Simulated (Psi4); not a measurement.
HI2Si, charge +1, singlet, at a GFN2-xTB geometry (a state made from the parent by changing its charge) (core potentials on I); HF/def2-SVP (Psi4).

Here is a job for Psi4.
```
memory 2 GB

molecule {
1 1
  I    -2.09450792   -0.20477905    0.01661732
  Si   -0.02314993    1.01325078   -0.01259725
  I     2.10168311   -0.10927252   -0.01271287
  H    -0.05618633    2.45922260   -0.03057432
}

set basis def2-svp

energy('scf')
print_variables()
```

Output, abridged:

```
   => Loading Basis Set <=

    Name: DEF2-SVP
    Role: ORBITAL
    Keyword: BASIS

    !!!  WARNING: ECP capability is in beta. Please check occupations closely.  !!!

         ---------------------------------------------------------
                                   SCF
               by Justin Turney, Rob Parrish, Andy Simmonett
                          and Daniel G. A. Smith
                              RHF Reference
         ---------------------------------------------------------

  ==> Geometry <==

    Molecular point group: c1
    Full point group: C1

    Geometry (in Angstrom), charge = 1, multiplicity = 1:

       Center              X                  Y                   Z               Mass
    ------------   -----------------  -----------------  -----------------  -----------------
         I           -2.095237334483    -0.172853161768     0.016220400746   126.904471900000
         SI          -0.023879344483     1.045176668232    -0.012994169254    27.976926534650
         I            2.100953695517    -0.077346631768    -0.013109789254   126.904471900000
         H           -0.056915744483     2.491148488232    -0.030971239254     1.007825032230

  Running in c1 symmetry.

  Rotational constants: A =      0.41302  B =      0.01508  C =      0.01455 [cm^-1]
  Rotational constants: A =  12381.90981  B =    452.07828  C =    436.15378 [MHz]
  Nuclear repulsion =  245.947824977898250

  Charge       = 1
  Multiplicity = 1
  Electrons    = 64
  Nalpha       = 32
  Nbeta        = 32

  ==> Algorithm <==

  SCF Algorithm Type is DF.
  DIIS enabled.
  MOM disabled.
  Fractional occupation disabled.
  Guess Type is SAD.
  Energy threshold   = 1.00e-06
  Density threshold  = 1.00e-06
  Integral threshold = 1.00e-12

  ==> Primary Basis <==

  Basis Set: DEF2-SVP
    Blend: DEF2-SVP
    Number of shells: 31
    Number of basis functions: 75
    Number of Cartesian functions: 80
    Spherical Harmonics?: true
    Max angular momentum: 2

  Core potential: DEF2-SVP
    Number of shells: 8
    Number of ECP primitives: 58
    Number of ECP core electrons: 56
    Max angular momentum: 3

   => Loading Basis Set <=

    Name: (DEF2-SVP AUX)
    Role: JKFIT
    Keyword: DF_BASIS_SCF

  ==> Integral Setup <==

  SCF_SUBTYPE=INCORE selected. In-core MEM_DF algorithm will be used.
  Using in-core AOs.

  ==> MemDFJK: Density-Fitted J/K Matrices <==

    J tasked:                   Yes
    K tasked:                   Yes
[...]

   @DF-RHF iter SAD:  -875.88755055374600   -8.75888e+02   0.00000e+00
   @DF-RHF iter   1:  -882.39298620587897   -6.50544e+00   5.43581e-03 ADIIS/DIIS
   @DF-RHF iter   2:  -882.47872415997267   -8.57380e-02   2.33294e-03 ADIIS/DIIS
   @DF-RHF iter   3:  -882.49541370264080   -1.66895e-02   5.56172e-04 ADIIS/DIIS
   @DF-RHF iter   4:  -882.49698429740056   -1.57059e-03   1.63411e-04 ADIIS/DIIS
   @DF-RHF iter   5:  -882.49720801639160   -2.23719e-04   4.18654e-05 DIIS
   @DF-RHF iter   6:  -882.49723330129166   -2.52849e-05   1.47730e-05 DIIS
   @DF-RHF iter   7:  -882.49723788177380   -4.58048e-06   3.98508e-06 DIIS
   @DF-RHF iter   8:  -882.49723816055598   -2.78782e-07   8.40529e-07 DIIS
  Energy and wave function converged.

  ==> Post-Iterations <==

    Orbital Energies [Eh]
    ---------------------

    Doubly Occupied:

[...]
    Virtual:

[...]
      75A     56.307420

    Final Occupation by Irrep:
              A
    DOCC [    32 ]
    NA   [    32 ]
    NB   [    32 ]

  @DF-RHF Final Energy:  -882.49723816055598

   => Energetics <=

    Nuclear Repulsion Energy =            245.9478249778982502
    One-Electron Energy =               -1913.2279476950229764
    Two-Electron Energy =                 784.7828845565686606
    Total Energy =                       -882.4972381605559804

Computation Completed

Properties will be evaluated at   0.000000,   0.000000,   0.000000 [a0]

Properties computed using the SCF density matrix

 Multipole Moments:

 ------------------------------------------------------------------------------------
     Multipole            Electronic (a.u.)      Nuclear  (a.u.)        Total (a.u.)
 ------------------------------------------------------------------------------------

 L = 1.  Multiply by 2.5417464519 to convert [e a0] to [Debye]
 Dipole X            :          0.4425925           -0.4692521           -0.0266597
 Dipole Y            :        -19.3716943           20.5387284            1.1670341
 Dipole Z            :          0.2408385           -0.2553480           -0.0145095
 Magnitude           :                                                    1.1674287

 ------------------------------------------------------------------------------------

  Variable Map:
  ----------------------------------------------------------------------------
[...]
  Array Variable Map:
  ----------------------------------------------------------------------------
[...]
[...]
```
